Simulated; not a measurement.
Reactions of Cl2F2H2Si2 (`F[SiH](Cl)[SiH](F)Cl`).

Gas-phase electronic energies from the program, PBE0-D4/def2-TZVP geometries. CCSD(T)/CBS adds triple-zeta CCSD(T) − MP2 to the extrapolated MP2 energy (def2 sets, frozen cores). This one scheme is used for every species. Functionals use def2-TZVPP. B3LYP here is the variant with VWN-RPA as its local correlation; programs differ in this. For Ge, Se outer-core shells are correlated without core-valence functions, which leaves a few kJ/mol of doubt a bond. Scalar relativity is left out up to krypton. Each species was taken in one conformer, which may not be the lowest.

| reaction | CCSD(T)/CBS(def2) (kJ/mol) |
| --- | --- |
| `F[Si@@H](Cl)[Si@@H](F)Cl` + `[SiH3][SiH2][S][GeH3]` → `F[SiH](Cl)[S][GeH3]` + `F[SiH](Cl)[SiH2][SiH3]` | ? |
| `F[Si@@H](Cl)[Si@@H](F)Cl` + `C[SiH2]CF` → `FC[SiH](F)Cl` + `C[SiH2][SiH](F)Cl` | ? |
| `F[Si@@H](Cl)[Si@@H](F)Cl` + `FC#[C][GeH3]` → `F[SiH](Cl)C#[C][GeH3]` + `F[SiH](F)Cl` | ? |
| `F[Si@@H](Cl)[Si@@H](F)Cl` + `FC[SiH2][SiH3]` → `F[SiH](Cl)[SiH2][SiH3]` + `FC[SiH](F)Cl` | -27 |
| `F[Si@@H](Cl)[Si@@H](F)Cl` + `CSCF` → `CS[SiH](F)Cl` + `FC[SiH](F)Cl` | -102 |
| `F[Si@@H](Cl)[Si@@H](F)Cl` + `CS[S][GeH3]` → `F[SiH](Cl)[S][GeH3]` + `CS[SiH](F)Cl` | -183 |
| `F[Si@@H](Cl)[Si@@H](F)Cl` + CH₃SH → `CS[SiH](F)Cl` + `F[SiH2]Cl` | -87 |
| `F[Si@@H](Cl)[Si@@H](F)Cl` + `B[Se]C` → `C[Se][SiH](F)Cl` + `B[SiH](F)Cl` | 41 |
| `F[Si@@H](Cl)[Si@@H](F)Cl` + `CC#[C][GeH3]` → `F[SiH](Cl)C#[C][GeH3]` + `C[SiH](F)Cl` | -95 |
| `F[Si@@H](Cl)[Si@@H](F)Cl` + `CSC#N` → `CS[SiH](F)Cl` + `N#C[SiH](F)Cl` | -142 |

Fill in the missing values. (Estimate.)

Computed: `F[Si@@H](Cl)[Si@@H](F)Cl` + `[SiH3][SiH2][S][GeH3]` → `F[SiH](Cl)[S][GeH3]` + `F[SiH](Cl)[SiH2][SiH3]`: -29.3 kJ/mol; `F[Si@@H](Cl)[Si@@H](F)Cl` + `C[SiH2]CF` → `FC[SiH](F)Cl` + `C[SiH2][SiH](F)Cl`: -18.1 kJ/mol; `F[Si@@H](Cl)[Si@@H](F)Cl` + `FC#[C][GeH3]` → `F[SiH](Cl)C#[C][GeH3]` + `F[SiH](F)Cl`: -355.0 kJ/mol.

Largest T1 diagnostic: 0.013, for `CSC#N`.

Wall times of runs on species here (5 to 12 atoms): PBE0-D4/def2-TZVPP single point (23 runs), 0.35 to 10 s each on 2 to 4 threads; PBE0-D4/def2-TZVP vibrational analysis (17 runs), 7.5 s to 5.1 min each on 2 to 4 threads, plus one NVIDIA H100 GPU for one of the runs. They ran on various AMD EPYC, Arm Neoverse and Intel Xeon processors (where recorded). Some hosts and some GPUs were shared, and the program was a development build.
